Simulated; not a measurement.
# Four-centre ligand exchange

Start structure (SiAsN2H9, singlet), relaxed at PBE0-D4/def2-TZVP:

```json
{"atom": "Si1", "x (Å)": "-1.2573", "y (Å)": "-0.9722", "z (Å)": "0.2723"}
{"atom": "N2", "x (Å)": "0.1297", "y (Å)": "-0.6916", "z (Å)": "1.2481"}
{"atom": "H3", "x (Å)": "-0.7534", "y (Å)": "-1.9040", "z (Å)": "-0.7795"}
{"atom": "H4", "x (Å)": "-2.4287", "y (Å)": "-1.6217", "z (Å)": "0.9314"}
{"atom": "N5", "x (Å)": "-1.8540", "y (Å)": "0.5445", "z (Å)": "-0.2390"}
{"atom": "H6", "x (Å)": "2.4090", "y (Å)": "1.4968", "z (Å)": "0.3002"}
{"atom": "As7", "x (Å)": "1.7526", "y (Å)": "1.2207", "z (Å)": "-1.0399"}
{"atom": "H8", "x (Å)": "0.8076", "y (Å)": "-1.4267", "z (Å)": "1.3703"}
{"atom": "H9", "x (Å)": "0.0552", "y (Å)": "-0.1192", "z (Å)": "2.0745"}
{"atom": "H10", "x (Å)": "-1.2743", "y (Å)": "1.1687", "z (Å)": "-0.7778"}
{"atom": "H11", "x (Å)": "-2.8342", "y (Å)": "0.6724", "z (Å)": "-0.4246"}
{"atom": "H12", "x (Å)": "2.3243", "y (Å)": "-0.1831", "z (Å)": "-1.1191"}
{"atom": "H13", "x (Å)": "2.9235", "y (Å)": "1.8154", "z (Å)": "-1.8167"}
```

The step: SiN₂H₆ ([NH2][SiH2][NH2]) + AsH₃ → SiAsNH₆ ([NH2][SiH2][AsH2]) + NH₃; bonds formed: Si1–As7, N2–H6; bonds broken: Si1–N2, H6–As7. Basis: def2-TZVPP and def2-QZVPP; cores frozen in the correlated methods. Filled d shells of the heavier atoms are correlated. The def2 sets are not built for correlating such inner shells, so the correlated values are less sure here. Extrapolation: Hartree–Fock as exp(−7.88 √X), correlation as X^−2.97. Energies below are by CCSD(T) at an estimated basis limit (MP2 extrapolated from triple and quadruple zeta, plus CCSD(T) − MP2 in triple zeta).

What are the electronic barrier and the energy of the step, from the start structure to the end structure? (An estimate is asked for; the value comes from the calculation.)

The calculation gives: Barrier 32.10 kcal/mol; step energy 8.55 kcal/mol (uphill); reverse barrier, their difference, 23.55 kcal/mol. Barrier and step energy count from the start structure, the reverse barrier from the end structure.

The saddle point: One imaginary mode of 251i cm⁻¹.
| pair | start (Å) | saddle (Å) | end (Å) |
| --- | --- | --- | --- |
| Si1–As7 | 3.95 | 3.17 | 2.36 |
| N2–H6 | 3.30 | 1.10 | 1.01 |
| Si1–N2 | 1.72 | 1.86 | 3.19 |
| H6–As7 | 1.52 | 2.20 | 4.10 |

Zero-point energy (harmonic, PBE0-D4): ZPE is 58.26 kcal/mol at the start and 59.44 kcal/mol at the saddle, so the barrier goes from 32.10 to 33.27 kcal/mol.

The T1 diagnostic stays at or below 0.012.

Labels in which every atom is bracketed show which atoms are joined, not bond orders.

For scale, one of the runs: CCSD(T)/def2-TZVPP, 278 basis functions, launched by `dft run in.yaml --threads 8 --pin off --events-out ev --progress --plain --max-ram 19148MiB`. The run took 3.2 min on 8 CPU threads of an Arm Neoverse V2 (shared host), with 7.8 GiB of host memory at its peak.
